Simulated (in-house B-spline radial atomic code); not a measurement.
Response and correlation of the berkelium ion Bk⁷⁹⁺

Closed shell [Ne] 3s2 3p6. Computed with a B-spline radial code for spherical atoms: Dirac-Hartree-Fock, relativistic RPA (time-dependent Dirac-Hartree-Fock) for the response and second-order many-body perturbation theory for correlation, no-pair Dirac-Coulomb Hamiltonian, finite nucleus.

Command:
```bash
python run_mb.py task.json out
```
Settings (nuclear radius in fm, box in bohr, cutoff in hartree):
```
basis_form          2
Z                   97
core_configuration  [Ne] 3s2 3p6
rms_radius          5.81532
mass_number         247
speed_of_light      137.036
box_radius          1.351
lmax                7
intervals           54
virtual_cutoff      235225.0
```

Time taken, with all properties: 1.7 s on 1 thread of Arm Neoverse V1 (shared host).

| multipole (bohr³, bohr⁵, bohr⁷) | uncoupled | coupled RPA |
| --- | --- | --- |
| dipole | 0.0011049 | 0.0010981 |
| quadrupole | 8.485e-06 | ? |
| octupole | 3.9237e-07 | 4.7067e-07 |

(1) What is the coupled quadrupole polarisability?

(2) Which subshells carry the dipole polarisability?

(3) What does the dipole shielding factor come to?

Dipole polarisability at imaginary frequency:

```csv
u (Eh),α(iu) (bohr³)
0,0.001098
35.8,0.0005038
107,0.0001822
215,8.873e-05
358,4.848e-05
716,1.862e-05
1430,6.124e-06
3580,1.156e-06
```

(4) What dispersion coefficients follow for two such ions (the dispersion part alone)?

Lowest J = 1 odd-parity excitations:

```
energy (eV)  oscillator strength  leading channel  weight
      362.6               0.0135     3p3/2 → d3/2   0.992
     695.44                0.476     3p3/2 → d5/2   0.988
     1753.1                0.735     3p1/2 → d3/2   0.999
     4386.4                0.459     3p3/2 → s1/2     1.0
     5199.8                0.142     3p3/2 → d3/2   0.996
       5315                 1.66     3p3/2 → d5/2   0.996
     5735.8               0.0663     3p1/2 → s1/2   0.999
     6205.1                0.281     3s1/2 → p1/2   0.997
```

Second-order correlation energy by the highest angular momentum of the excited pair (hartree): s -0.03814, p -0.2325, d -0.6885, f -0.1389, g -0.05242, h -0.01902, i -0.008538, k -0.004384.

(5) What is the second-order correlation energy at the partial-wave limit?

## Answers

(1) 8.695e-06 atomic units, +2 % against the uncoupled value.

(2) 3p3/2 84.9 %, 3p1/2 13.6 %, 3s1/2 0.9 %.

(3) The dipole shielding factor is 0.186, against the exact N/Z = 18/97 = 0.186 of the non-relativistic theorem.

(4) C6 = (3/π)∫α(iu)²du = 3.255e-05 hartree·bohr⁶ and C8 = 2.36e-06 hartree·bohr⁸.

(5) The listed waves sum to -1.1824 hartree; extrapolating the increments as (l + 1/2)⁻⁴ gives -1.1913 hartree, -1.8 eV per electron.
